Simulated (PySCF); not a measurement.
**Electric field gradients of `NC(=O)/C=C\Br`, C$_{3}$H$_{4}$BrNO**

Geometry:
```
atom   x (Å)   y (Å)   z (Å)
  N1   1.373   0.761  -0.102
  C2   0.759  -0.265  -0.736
  O3   1.264  -0.865  -1.665
  C4  -0.602  -0.679  -0.270
  C5  -1.434  -0.232   0.674
 Br6  -1.174   1.202   1.865
  H7   2.290   1.026  -0.437
  H8   0.951   1.266   0.665
  H9  -0.967  -1.531  -0.851
 H10  -2.405  -0.702   0.838
```

Method: field gradients with picture change at PBE0/pcJ-1 (dyall-v2z on Br), two-component X2C with spin–orbit coupling (screened-nuclear two-electron part), gas phase, Gaussian nuclear model, structure from PBE0-D3(BJ)/def2-SVP; PySCF 2.14 with density-fitted X2C routines.

Quadrupole moments (barn): 79Br 0.313, 17O -0.02558, 14N 0.02044. With this set bromine couplings come out about 5 to 10 % above microwave values.

(1) Give Vzz, the asymmetry η and eQq/h.

(2) Where would the pure NQR of 79Br at Br6 lie?

(3) What do the heavy atoms' gradients become without picture change, and without relativity?

## Answers

(1) 
```csv
nucleus,atoms,Vzz (au),η,eQq/h (MHz)
79Br,Br6,7.756,0.07,570.4
17O,O3,-1.639,0.01,9.85
14N,N1,-0.926,0.10,-4.45
```

(2) I = 3/2: ν = ½|eQq/h|(1 + η²/3)^½ = 285 MHz, an estimate for the free molecule; solids mostly lie some per cent lower.

(3) 
```json
{"atoms": "Br6", "with picture change": "7.756", "without": "8.018", "non-relativistic": "7.270"}
```

Vzz in au. Without picture change the untransformed operator acts on decoupled orbitals, whose amplitude near the nucleus is too large.

Of two timed runs behind this (PBE0/pcJ-1 Br:dyall-v2z NMR shielding; inputs of 10 atoms), the shorter took 23 s of wall time and the longer 70 s, on one thread of AMD EPYC 9R45. The hosts were shared, so the times are rough.
